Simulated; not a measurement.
C₂H₃AlCl₂⁺, that is AlCl2(vinyl) with one electron fewer. Charge 1, multiplicity 2. Geometry PBE0-D4/def2-SVP, that of the neutral singlet; atoms count from 1.

```xyz
8

Al    1.0490    0.4580   -0.8252
Cl    1.6387    2.1375   -1.9291
Cl    2.3222   -1.2094   -0.8220
C    -0.5950    0.3963    0.1697
C    -0.9429   -0.6944    0.8706
H    -1.2825    1.2527    0.1864
H    -0.3128   -1.5915    0.9051
H    -1.8767   -0.7493    1.4444
```

Q: Estimate the Mulliken populations from the PBE0/def2-TZVP orbitals of the program.

A: 
```
atom  charge (e)  spin (α − β)
 Al1        0.59         -0.03
 Cl2       -0.05          0.13
 Cl3       -0.07          0.11
  C4       -0.10          0.41
  C5       -0.05          0.41
  H6        0.23         -0.01
  H7        0.23         -0.01
  H8        0.23         -0.01
```
Mulliken values depend strongly on the basis.

Q: Where does the spin sit?

A: Summed by element: Al -0.03, Cl 0.24, C 0.82, H -0.03, of 1 unpaired in all. Largest on single atoms: C4 0.41, C5 0.41, Cl2 0.13.

Q: And the Mayer bond orders between heavy atoms (over 0.3)?

A: Al1–Cl2 1.29 (2.09 Å); Al1–Cl3 1.28 (2.10 Å); Al1–C4 0.91 (1.92 Å); C4–C5 1.53 (1.34 Å).
